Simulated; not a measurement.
Question: These are the eigenvalues of the occupied orbitals of an atom or ion with whole-number occupations (eV). Method: non-relativistic Kohn-Sham, LDA (Slater exchange, Perdew-Wang correlation), spin-unpolarised, spherical densities, point nucleus; computed with a radial shooting solver on a logarithmic mesh with Libxc functionals.

orbital  eigenvalue
1s        -131922.7
2s        -27402.85
2p        -26784.83
3s        -10459.32
3p        -10166.81
3d        -9635.028
4s        -5454.634

Which element is it, and in what charge state? The configuration may be excited.

Answer: Z = 103, lawrencium, charge +73: Lr73+ in [Ar] 3d10 4s2. The list shows which subshells hold electrons but not how many an open one holds; the 1s level, -4848.1 hartree, gives Z - s = 98.5 by -(Z - s)^2/2, which with screening narrows Z to a few neighbours, and the depths of the outer levels then fix element, charge and occupations together.

Run time: the run behind this needed 0.05 s on one thread (processor not recorded).
